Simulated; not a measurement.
Species: the nickel ion Ni4+. Configuration: [Ar] 3d6. All-electron calculation, non-relativistic Kohn-Sham, BLYP, spin-polarised, spherical densities, point nucleus; open shells are filled with parallel spins first. Program: a radial shooting solver on a logarithmic mesh with Libxc functionals.

Local quantities along the radius. ELF = 1/(1 + alpha^2) is the electron localisation function; alpha = (tau - tau_W)/tau_unif compares the Pauli kinetic energy density with that of the uniform gas (summed over spins).

```
   r/bohr * ELF (the largest magnitude, 1, reaches the edge; | marks zero)
 0.004449 |                                                      *
 0.005056 |                                                      *
 0.005747 |                                                      *
 0.006531 |                                                      *
 0.007483 |                                                      *
 0.008505 |                                                      *
 0.009666 |                                                      *
  0.01099 |                                                      *
  0.01259 |                                                      *
  0.01431 |                                                      *
  0.01626 |                                                      *
  0.01848 |                                                      *
  0.02117 |                                                      *
  0.02406 |                                                      *
  0.02735 |                                                     *
  0.03108 |                                                     *
  0.03533 |                                                    *
  0.04047 |                                                  *
    0.046 |                                               *
  0.05228 |                                        *
  0.05942 |                               *
  0.06808 |                      *
  0.07737 |                *
  0.08794 |               *
  0.09995 |                 *
   0.1145 |                       *
   0.1301 |                               *
   0.1479 |                                      *
   0.1681 |                                          *
   0.1926 |                                            *
   0.2189 |                                           *
   0.2488 |                                      *
   0.2828 |                           *
    0.324 |               *
   0.3682 |          *
   0.4185 |            *
   0.4756 |                     *
   0.5406 |                                 *
   0.6193 |                                        *
   0.7039 |                                          *
      0.8 |                                          *
   0.9093 |                                        *
    1.042 |                                   *
    1.184 |                           *
    1.346 |                  *
    1.529 |         *
    1.752 |   *
    1.991 | *
    2.263 |*
    2.572 *
    2.947 *
     3.35 *
    3.807 *
```

On this mesh the ELF has minima near r = 0.088, 0.37 bohr, which separate the shells, and maxima near 0.19 (0.82), 0.70 (0.79).

Time and hardware: the run behind this needed 0.13 s on one thread of Arm Neoverse V2. The host was shared, so the time is rough.
